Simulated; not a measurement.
Basis sets compared for InH2(CF3) (CH₂F₃In). Total charge 0; singlet. Geometry PBE0-D4/def2-SVP. The program on 4 threads of Arm Neoverse V2 on a shared host; times are rough, and most runs start from earlier orbitals.

Cartesian coordinates in Å:
```
In -1.2067 -0.0711 0.3926
H -1.7587 -1.6223 0.9010
H -2.1050 1.3993 0.4079
C 0.9016 0.0511 -0.3172
F 1.3226 -1.0735 -0.9207
F 1.7331 0.2634 0.7233
F 1.1132 1.0531 -1.1869
```

In the def2 sets In takes a core potential; there is no spin–orbit coupling.

Binding counts from free atoms (In doublet, H doublet, C triplet, F doublet) in the same basis, without a counterpoise term.

```tsv
level	functions	energy (Eh)	HOMO (eV)	LUMO (eV)	binding per atom (eV)	wall time
PBE-D4/def2-SVP	92	-528.3439	-6.53	-2.89	3.36	0.55 s
PBE-D4/def2-TZVP	186	-528.7658	-6.73	-2.99	3.29	1.1 s
r2SCAN-D4/def2-TZVP	186	-529.0172	-7.01	-2.72	3.19	2.2 s
PBE0-D4/def2-SVP	92	-528.3425	-7.98	-2.20	3.21	0.8 s
PBE0-D4/def2-TZVP (with forces)	186	-528.7620	-8.09	-2.27	3.16	2.3 s
```

Problem. Estimate the rows for PBE-D4/def2-TZVPD, r2SCAN-D4/def2-TZVPD, PBE0-D4/def2-TZVPD.

Solution. 
```json
{"level": "PBE-D4/def2-TZVPD", "functions": "231", "energy (Eh)": "-528.7685", "HOMO (eV)": "-6.79", "LUMO (eV)": "-3.03", "binding per atom (eV)": "3.28", "wall time": "1.9 s"}
{"level": "r2SCAN-D4/def2-TZVPD", "functions": "231", "energy (Eh)": "-529.0193", "HOMO (eV)": "-7.05", "LUMO (eV)": "-2.74", "binding per atom (eV)": "3.19", "wall time": "3.3 s"}
{"level": "PBE0-D4/def2-TZVPD", "functions": "231", "energy (Eh)": "-528.7641", "HOMO (eV)": "-8.14", "LUMO (eV)": "-2.30", "binding per atom (eV)": "3.15", "wall time": "2.4 s"}
```
